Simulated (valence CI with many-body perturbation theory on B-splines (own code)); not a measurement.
Values are calculated unless marked as measured or tabulated.
# Hyperfine factors and g values of Md78+

Level of theory: relativistic CI+MBPT: five valence electrons over a frozen Dirac-Fock core [Ar], radial functions for each j: 7 s, 7 p, 8 d, 6 f, 4 g, 1 h, with the one-electron correlation potential Σ1, the two-electron term Σ2, the three-electron term Σ3, Breit, model QED; selected CI, second order for the rest (own B-spline code, finite nucleus).

No measured spectrum was set against this ion. As an estimate, large intervals hold to a few tenths of a per cent, small ones and those within an open d or f shell to about a per cent. Only levels of the ground parity were solved; by the run's estimate the other parity begins above the list, which can be wrong where configurations are misplaced.

A/g_I is the dipole constant over the nuclear g factor μ/I (μ in nuclear magnetons, uniformly magnetised nucleus), B/Q the quadrupole constant per barn. Both hold the static response of the core; the bare values leave it out. Large factors of s and p1/2 electrons are usually good to 5 to 10 %; those of open d and f shells near neutrality can be off by tens of per cent, and small factors of p3/2, d and f electrons come from cancelling terms and can be off by a factor of two or in sign, in half-filled shells by more. B is blank for J = 1/2, where it vanishes, and for nearly pure S terms. Energies count from the lowest level.

Levels are named by their leading jj configuration (3d3/2^4 stands for four electrons in 3d with j = 3/2), which in mixed levels can hold well under half, so a name can repeat and another be missing. Letters in brackets count levels of one name in rising energy.

| Level | E (cm⁻¹) | g | A/g_I (MHz) | A/g_I bare | B/Q (MHz/b) | B/Q bare |
| --- | --- | --- | --- | --- | --- | --- |
| (3d3/2^4 3d5/2) J=5/2 | 0 | 1.201 | 115000 | 118000 | 241000 | 240000 |
| (3d3/2^3 3d5/2^2) J=5/2 [a] | 2335800 | 1.293 | 63500 | 67100 | 72900 | 72300 |
| (3d3/2^3 3d5/2^2) J=11/2 | 2450700 | 1.073 | 174000 | 176000 | -39600 | -41100 |
| (3d3/2^3 3d5/2^2) J=7/2 [a] | 2455600 | 1.150 | 130000 | 133000 | 250000 | 250000 |
| (3d3/2^3 3d5/2^2) J=3/2 [a] | 2494000 | 1.084 | 178000 | 180000 | 209000 | 209000 |
| (3d3/2^3 3d5/2^2) J=9/2 | 2537300 | 1.111 | 153000 | 155000 | 265000 | 264000 |
| (3d3/2^3 3d5/2^2) J=5/2 [b] | 2597200 | 1.106 | 157000 | 159000 | -30000 | -29800 |
| (3d3/2^3 3d5/2^2) J=7/2 [b] | 2643200 | 1.044 | 190000 | 192000 | -286000 | -287000 |
| (3d3/2^3 3d5/2^2) J=1/2 | 2676700 | 1.664 | -102000 | -94800 |  |  |
| (3d3/2^3 3d5/2^2) J=3/2 [b] | 2897500 | 0.803 | 307000 | 307000 | -298000 | -299000 |

Cost: the calculation behind this took 72 s of wall time on one thread of Arm Neoverse V1. The host was shared with other jobs, which can slow a run.
